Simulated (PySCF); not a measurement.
Work out the structure from these simulated measurements.

Elements present: C, F and H. Monoisotopic mass: 104.1001 u.

- Polarisability: 75.0 au [PBE0/def2-SVPD]
- NMR, other nuclei: isotropic shieldings of nuclei other than C and H, by class: 356 (1 F) ppm [GIAO PBE0/pcSseg-1]
- UV, first state: lowest singlet excitation: 8.32 eV (149 nm, f = 0.023) [TDDFT PBE0/def2-SVPD]
- UV, strongest line: among the 6 lowest singlet transitions: S2 at 8.53 eV (145 nm, f = 0.032) [TDDFT PBE0/def2-SVPD]
- 1H NMR: chemical shifts (computed TMS as zero) by class: 1.56 (2 H), 1.40 (2 H), 1.34 (6 H), 1.04 (3 H) ppm [GIAO PBE0/pcSseg-1]
- Triplet: lowest triplet excitation (Tamm–Dancoff): 8.20 eV [TDA PBE0/def2-SVPD]
- Rotational structure: rotational constants A, B, C: 4.306, 1.443, 1.409 GHz [GFN2-xTB]
- 13C NMR: chemical shifts (computed TMS as zero) by class: 95.5 (1 C), 48.0 (1 C), 29.2 (2 C), 20.7 (1 C), 17.0 (1 C) ppm [GIAO PBE0/pcSseg-1]

The electronic properties come from PySCF, for the isolated species, density fitting. Levels stand in brackets. NMR shifts are as computed; neighbouring signals can stand in another order in a measured spectrum. The structure is a single GFN2-xTB conformer in the gas phase; no vibrational or solvent corrections. NMR classes are plain means over equivalent atoms (diastereotopic ones count apart unless rotation or inversion swaps them), as if these changed places fast.

Task: Which formula fits the mass and the elements?

Result: C6H13F (calculated 104.1001). No other formula that holds each of these elements comes within 0.0003 u with a fitting electron parity and a possible valence count.

Task: Give a SMILES that accounts for the data.

Result: Numbering: `[CH3:1][CH2:2][CH2:3][C:4]([CH3:5])([CH3:6])[F:7]`. Its formula, C6H13F, gives 0 degrees of unsaturation, so no ring and no π bond. 6 carbons fall into 5 classes; from least to most shielded: sp3 C–F carbon [C4] (95.5 ppm), chain CH2 carbon [C3] (48.0 ppm), methyl carbon [C5/C6] (29.2 ppm, 2 C, up to 5.1 ppm apart in this geometry), chain CH2 carbon [C2] (20.7 ppm), methyl carbon [C1] (17.0 ppm). Hydrogen classes from least to most shielded: 2 H on a chain CH2 carbon, C2 (1.56 ppm), 2 H on a chain CH2 carbon, C3 (1.40 ppm), 6 H on 2 methyl carbons, C5/C6 (1.34 ppm, a mean of values up to 1.0 ppm apart in this geometry), 3 H on a methyl carbon, C1 (1.04 ppm). The other shieldings belong to: 356 ppm, alkyl fluorine [F7]. The optimised geometry has point group C1 and is an asymmetric top. Structure: `CCCC(C)(C)F`. Computed isomers that give other values at the same levels: `CCCCCCF` (rotational constant A: 8.617 GHz; this holds for the one conformer computed); `CCCC[C@H](C)F` (13C chemical shifts (computed TMS as zero) by class: 94.0 (1 C), 43.4 (1 C), 34.1 (1 C), 28.5 (1 C), 24.5 (1 C), 17.3 (1 C) ppm); `CC(C)(C)CCF` (13C chemical shifts (computed TMS as zero) by class: 84.7 (1 C), 47.7 (1 C), 31.6 (3 C), 30.8 (1 C) ppm). The assignments are read from this structure; whether some other isomer fits the data as well wasn't checked.

The values belong to the conformer `[CH3:1][CH2:2][CH2:3][C:4]([CH3:5])([CH3:6])[F:7]`: C1–C2–C3–C4 -172°, C2–C3–C4–C5 179°.

Wall-clock times with 20 atoms in the input: PBE0/pcSseg-1 NMR shielding (3 runs), 23 to 36 s each; TDDFT PBE0/def2-SVPD (2 runs), 44 to 76 s each. They ran on one thread of various AMD EPYC, Arm Neoverse and Intel Xeon processors (where recorded). This isn't a like-for-like benchmark. Some hosts were shared with other jobs, which can slow a run.
